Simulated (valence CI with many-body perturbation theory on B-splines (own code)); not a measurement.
## Forbidden lines of Ac LVII

Level of theory: valence CI with perturbative core correlation (CI+MBPT): five valence electrons over a frozen Dirac-Fock core [Ar] 3d10, a basis of 11 s, 11 p, 10 d, 8 f, 5 g, 2 h functions for each j, with the one-electron correlation potential Σ1 (screened to all orders), the two-electron term Σ2, the three-electron term Σ3, Breit, model QED; selected single and double excitations, second order for the rest, scaled by the run's own slope (own B-spline code, finite nucleus).

The last digits are not significant, and no measured levels were compared; by estimate large intervals hold to a few tenths of a per cent, small ones and those within an open d or f shell to about a per cent. Among the levels kept, up to 2100 cm⁻¹ of a level comes from second order outside the variational space, and about a tenth of that is noise between levels of different J, which matters for small intervals.

Lines 1 to 20 of 20 in falling wavelength, among levels below 970.30 eV, chosen from the decays that carry over 1 % of a level's rate. Wavelengths and rates use the calculated energies. Electric multipoles are in the length gauge, E1 and E2 with the static RPA response of the core. Weak lines are less certain than strong ones. Lines between different terms over intervals too small for the method are left out, as are lines whose strength nearly cancels.

Levels are named by their leading jj configuration (3d3/2^4 stands for four electrons in 3d with j = 3/2), which in mixed levels can hold well under half, so a name can repeat and another be missing. Letters in brackets count levels of one name in rising energy.

```tsv
λ vac (Å)	Upper	Lower	Type	A (s⁻¹)	Branch %
229.7	(4s^2 4p1/2 4p3/2 4d5/2) J=9/2	(4s^2 4p1/2 4p3/2 4d3/2) J=7/2	M1	9.21e+05	13.6
52.67	(4s^2 4p3/2^2 4d5/2) J=9/2	(4s^2 4p1/2 4p3/2 4d5/2) J=7/2 [b]	M1	4.16e+07	13.8
51.86	(4s^2 4p1/2 4p3/2 4d5/2) J=7/2 [a]	(4s^2 4p1/2^2 4d5/2) J=5/2	M1	8.36e+07	4.8
50.18	(4s^2 4p1/2 4p3/2 4d5/2) J=9/2	(4s^2 4p1/2^2 4d5/2) J=5/2	E2	5.81e+06	85.7
49.72	(4s^2 4p3/2^2 4d5/2) J=5/2 [a]	(4s^2 4p1/2 4p3/2 4d5/2) J=3/2 [b]	M1	5.39e+07	2.2
49.60	(4s^2 4p1/2 4p3/2^2) J=3/2	(4s^2 4p1/2^2 4p3/2) J=3/2	M1	1.46e+08	97.7
49.60	(4s^2 4p1/2 4p3/2^2) J=3/2	(4s^2 4p1/2^2 4p3/2) J=3/2	E2	3.35e+06	2.2
49.35	(4s^2 4p3/2^3) J=3/2	(4s^2 4p1/2 4p3/2^2) J=1/2	M1	3.65e+07	7.3
48.93	(4s^2 4p3/2^2 4d5/2) J=9/2	(4s^2 4p1/2 4p3/2 4d5/2) J=9/2	M1	6.19e+07	20.5
48.93	(4s^2 4p3/2^2 4d5/2) J=9/2	(4s^2 4p1/2 4p3/2 4d5/2) J=9/2	E2	6.71e+06	2.2
48.26	(4s^2 4p1/2 4p3/2^2) J=5/2	(4s^2 4p1/2^2 4p3/2) J=3/2	M1	2.48e+07	60.1
48.26	(4s^2 4p1/2 4p3/2^2) J=5/2	(4s^2 4p1/2^2 4p3/2) J=3/2	E2	1.26e+07	30.6
47.64	(4s^2 4p3/2^3) J=3/2	(4s^2 4p1/2 4p3/2^2) J=5/2	M1	4.00e+07	8.0
47.64	(4s^2 4p3/2^3) J=3/2	(4s^2 4p1/2 4p3/2^2) J=5/2	E2	2.11e+07	4.2
47.43	(4s^2 4p3/2^2 4d5/2) J=9/2	(4s^2 4p1/2 4p3/2 4d5/2) J=7/2 [a]	M1	4.86e+07	16.1
47.43	(4s^2 4p3/2^2 4d5/2) J=9/2	(4s^2 4p1/2 4p3/2 4d5/2) J=7/2 [a]	E2	5.91e+06	2.0
46.62	(4s^2 4p1/2 4p3/2^2) J=1/2	(4s^2 4p1/2^2 4p3/2) J=3/2	M1	8.19e+07	88.5
46.62	(4s^2 4p1/2 4p3/2^2) J=1/2	(4s^2 4p1/2^2 4p3/2) J=3/2	E2	1.05e+07	11.4
46.40	(4s^2 4p3/2^3) J=3/2	(4s^2 4p1/2 4p3/2^2) J=3/2	M1	1.64e+08	32.7
44.48	(4s^2 4p3/2^2 4d5/2) J=5/2 [a]	(4s^2 4p1/2 4p3/2 4d5/2) J=7/2 [a]	M1	8.94e+07	3.6
```

Cost: the run behind this needed 9.5 min (wall time) on one thread of Arm Neoverse N1. The host was shared, so the time is rough.
